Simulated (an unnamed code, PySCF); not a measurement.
Complex: C2H2 (SMILES C#C) (first 4 atoms) with H4OSi (SMILES O[SiH3]); geometry from B3LYP-D3(BJ)/def2-TZVP, rigid monomers moved along the line of their centres of mass till C1···H7 is 4.18 Å.
(charge 0, multiplicity 1):
```json
[
 {"atom": "C", "x (Å)": "0.1352", "y (Å)": "0.8027", "z (Å)": "0.5367"},
 {"atom": "C", "x (Å)": "0.2253", "y (Å)": "-0.3889", "z (Å)": "0.4559"},
 {"atom": "H", "x (Å)": "0.0585", "y (Å)": "1.8612", "z (Å)": "0.6060"},
 {"atom": "H", "x (Å)": "0.3089", "y (Å)": "-1.4465", "z (Å)": "0.3811"},
 {"atom": "O", "x (Å)": "-1.2970", "y (Å)": "-0.2135", "z (Å)": "5.3559"},
 {"atom": "Si", "x (Å)": "-0.0055", "y (Å)": "-0.1600", "z (Å)": "6.3791"},
 {"atom": "H", "x (Å)": "-1.1075", "y (Å)": "-0.1413", "z (Å)": "4.4124"},
 {"atom": "H", "x (Å)": "0.9497", "y (Å)": "-1.2684", "z (Å)": "6.1236"},
 {"atom": "H", "x (Å)": "-0.5533", "y (Å)": "-0.2850", "z (Å)": "7.7452"},
 {"atom": "H", "x (Å)": "0.7430", "y (Å)": "1.1173", "z (Å)": "6.2589"}
]
```

Interaction energies are E(AB) − E(A) − E(B) at the monomers' geometry in the complex; basis-set methods are counterpoise corrected. Rows marked so take none.

Frozen-core correlation. CBS(a, b) extrapolates the correlation energy as X⁻³ and adds the Hartree–Fock energy of set b. Rows in 6-311+G**, 6-31G* carry no dispersion term and start afresh at each structure (6-31G* with six Cartesian d functions). MP2/6-31G* freezes PySCF's default core.

Programs: unnamed code (Gaussian orbitals); PySCF for 6-311+G** rows, 6-31G* rows, the dispersion terms.

```csv
level,interaction energy (meV)
HF/aug-cc-pV(D+d)Z,-26.4
HF/aug-cc-pV(T+d)Z,-26.2
PBE-D4/def2-TZVPPD,-32.9
B3LYP/6-311+G** (no counterpoise),___
wB97X-V/def2-TZVPPD,-30.7
MP2/6-31G*,-26.5
MP2/6-31G* (no counterpoise),-30.2
"MP2/CBS(aug-cc-pV(D+d)Z, aug-cc-pV(T+d)Z)",-30.2
SCS-MP2/aug-cc-pV(T+d)Z,___
```

Q: Complete the blanks.

A: 
- B3LYP/6-311+G** (no counterpoise), interaction energy (meV): -24.4
- SCS-MP2/aug-cc-pV(T+d)Z, interaction energy (meV): -28.0

The unnamed code is a first-principles code.
